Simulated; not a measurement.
Values are calculated unless marked as measured or tabulated.
Task: Coulomb parameter of the 4d shell of neutral rhodium in the model configuration [Kr] 4d8 5s1, as a second difference U = [E(n + 0.25) + E(n - 0.25) - 2 E(n)] / (0.25)^2 with all orbitals relaxed. "Bare": the charge of the atom changes with n. "Screened": the 5s shell takes up the change at fixed total charge, which measures U(4d,4d) + U(5s,5s) - 2 U(4d,5s). Level of theory: scalar-relativistic Kohn-Sham, PBE, spin-unpolarised, spherical densities, point nucleus (a radial shooting solver on a logarithmic mesh with Libxc functionals). Estimate both.

Result: U(bare) = 9.517 eV, U(screened by 5s) = 1.575 eV, against the Slater integral F0(4d,4d) = 15.732 eV with frozen orbitals. The step up makes a negative ion, whose loosely bound charge lowers the bare value.

Time and hardware: 5 timed runs behind this took 0.13 s of wall time each, on one thread (processor not recorded).
